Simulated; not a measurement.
PBE against PBE0 for H8O2Si3 (SMILES O[SiH2][SiH2][SiH2]O), multiplicity 1. Each level is taken at its own relaxed geometries (where no basis is named, def2-TZVP; DFT functionals carry a dispersion term only where D3 is named).

The structure compared is the lowest at PBE0 among those that both levels reach and that pass the checks made (modes over 15 cm⁻¹, clear bonding, no singlet with degenerate open orbitals and, where defined, T1 under 0.022 for singlets or 0.03 for open shells and <S²> within 0.1 of the pure value). Its geometry at PBE0:

```xyz
13

O     -3.0763     0.5453     0.9723
Si    -1.7242     0.7421     0.0397
Si     0.0010    -0.7579     0.5794
Si     1.8992    -0.4634    -0.7769
O      2.5246     1.0634    -0.6588
H     -3.4833    -0.3219     0.9830
H     -1.2856     2.1394     0.2769
H     -2.0404     0.5815    -1.4098
H     -0.4849    -2.1606     0.4047
H      0.3872    -0.5989     2.0133
H      1.5404    -0.6317    -2.2071
H      2.9187    -1.4932    -0.4199
H      2.8237     1.3559     0.2030
```
Charge 0, spin multiplicity 1.

| quantity | PBE | PBE0 | PBE − PBE0 |
|---|---|---|---|
| mean O–H bond (Å) | 0.969 | 0.958 | +0.011 |
| mean O–Si bond (Å) | 1.674 | 1.654 | +0.019 |
| mean Si–H bond (Å) | 1.500 | 1.490 | +0.010 |
| mean Si–Si bond (Å) | 2.360 | 2.350 | +0.009 |
| highest mode (cm⁻¹) | 3764 | 3925 | -161 |
| harmonic zero-point energy (kcal/mol) | 48.25 | 49.92 | -1.67 |

The ab initio and DFT runs are restricted. Only some starts were tried; other isomers or loose complexes may lie lower. Modes are matched by rank, not by symmetry. 

PBE0 is itself an approximate functional, so these are differences between two approximations. Differences are taken before rounding.
Bonds are judged by distance (1.2 times the sum of covalent radii, 1.32 for bridging hydrogen, 1.5 where pieces are held stiffly; atoms across a flat four-ring of two O, N, S or halogen bridges, and doubly bridged s-block atoms, are not joined).
